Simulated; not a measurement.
Input:

```yaml
crystal:
  periodic: [false, false, false]
  atoms:
    - { symbol: B, position_ang: [-0.080551, -0.232152, 0.104774] }
    - { symbol: O, position_ang: [-0.089003, -0.414502, 1.47402] }
    - { symbol: H, position_ang: [-0.972098, -0.589613, 1.827647] }
    - { symbol: H, position_ang: [0.993019, -0.041266, -0.39966] }
    - { symbol: H, position_ang: [-1.107096, -0.308799, -0.527715] }
    - { symbol: Br, position_ang: [0.145207, 2.912968, 0.881212] }
    - { symbol: H, position_ang: [0.358822, 1.729063, 1.779524] }
basis:
  gaussian: { orbitals: def2-SVP }
hamiltonian:
  xc: b3lyp
  dispersion: d4
relax:
  f_tol: 0.03
  max_steps: 50
output:
  orbitals: {}
```

Run as:

```bash
$ dft run input.yaml --threads 1 --pin off --max-ram 2048MiB --backend cpu --events-out ev --progress --plain --runs-dir out
```

Hardware: 1 thread of Arm Neoverse N1, with other jobs on the host.

Task: Roughly how long does this run take, and how much memory?

Result: 110 s, with a peak of 0.18 GiB, for 24 ionic steps.
